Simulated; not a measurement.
C₅H₇CuN₂⁻, that is Cu(py)(NH2) with one electron more. Charge -1, multiplicity 2. Geometry B3LYP-D4/def2-SVP, that of the neutral singlet; atoms count from 1.

| atom | x (Å) | y (Å) | z (Å) |
| --- | --- | --- | --- |
| Cu1 | -1.400 | 1.636 | 0.175 |
| N2 | -0.141 | 0.198 | 0.051 |
| C3 | 1.002 | 0.337 | -0.652 |
| C4 | 1.940 | -0.684 | -0.769 |
| C5 | 1.696 | -1.905 | -0.136 |
| C6 | 0.513 | -2.051 | 0.594 |
| C7 | -0.375 | -0.982 | 0.662 |
| H8 | 1.158 | 1.305 | -1.134 |
| H9 | 2.849 | -0.518 | -1.349 |
| H10 | 2.413 | -2.726 | -0.208 |
| H11 | 0.275 | -2.984 | 1.108 |
| H12 | -1.309 | -1.059 | 1.222 |
| N13 | -2.546 | 3.043 | 0.386 |
| H14 | -2.557 | 3.656 | -0.434 |
| H15 | -3.519 | 2.735 | 0.484 |

The highest occupied level of the charge -1 doublet lies above zero (up to 1.43 eV). By energy differences its removal costs 0.33 eV (vertical, to the charge 0 singlet, at PBE0-D4/def2-TZVPD); a positive level beside a positive removal energy at the same level points to self-interaction error.

(1) Estimate the Mulliken populations from the PBE0/def2-TZVPD orbitals of the program.

(2) Where does the spin sit?

(3) And the Mayer bond orders between bonded heavy atoms (over 0.3)?

## Answers

(1) 
```json
{"atom": "Cu1", "charge (e)": "-0.51", "spin (α − β)": "-0.03", "d electrons": "9.78"}
{"atom": "N2", "charge (e)": "-0.13", "spin (α − β)": "0.27", "d electrons": "–"}
{"atom": "C3", "charge (e)": "-0.03", "spin (α − β)": "0.24", "d electrons": "–"}
{"atom": "C4", "charge (e)": "-0.51", "spin (α − β)": "-0.02", "d electrons": "–"}
{"atom": "C5", "charge (e)": "-0.27", "spin (α − β)": "0.42", "d electrons": "–"}
{"atom": "C6", "charge (e)": "-0.51", "spin (α − β)": "-0.02", "d electrons": "–"}
{"atom": "C7", "charge (e)": "-0.03", "spin (α − β)": "0.24", "d electrons": "–"}
{"atom": "H8", "charge (e)": "0.24", "spin (α − β)": "-0.01", "d electrons": "–"}
{"atom": "H9", "charge (e)": "0.22", "spin (α − β)": "-0.01", "d electrons": "–"}
{"atom": "H10", "charge (e)": "0.27", "spin (α − β)": "-0.07", "d electrons": "–"}
{"atom": "H11", "charge (e)": "0.22", "spin (α − β)": "-0.01", "d electrons": "–"}
{"atom": "H12", "charge (e)": "0.24", "spin (α − β)": "-0.01", "d electrons": "–"}
{"atom": "N13", "charge (e)": "-0.43", "spin (α − β)": "0.00", "d electrons": "–"}
{"atom": "H14", "charge (e)": "0.10", "spin (α − β)": "0.00", "d electrons": "–"}
{"atom": "H15", "charge (e)": "0.10", "spin (α − β)": "0.00", "d electrons": "–"}
```
Mulliken values and Mayer orders depend strongly on the basis. With diffuse functions, as here, like atoms can get unlike values, and bond orders can come out too low or too high.

(2) Summed by element: Cu -0.03, N 0.27, C 0.86, H -0.10, of 1 unpaired in all. Largest on single atoms: C5 0.42, N2 0.27, C3 0.24.

(3) Cu1–N2 0.89 (1.92 Å); Cu1–N13 0.92 (1.83 Å); N2–C3 1.04 (1.35 Å); N2–C7 1.04 (1.35 Å); C3–C4 1.50 (1.39 Å); C4–C5 1.32 (1.40 Å); C5–C6 1.32 (1.40 Å); C6–C7 1.50 (1.39 Å).
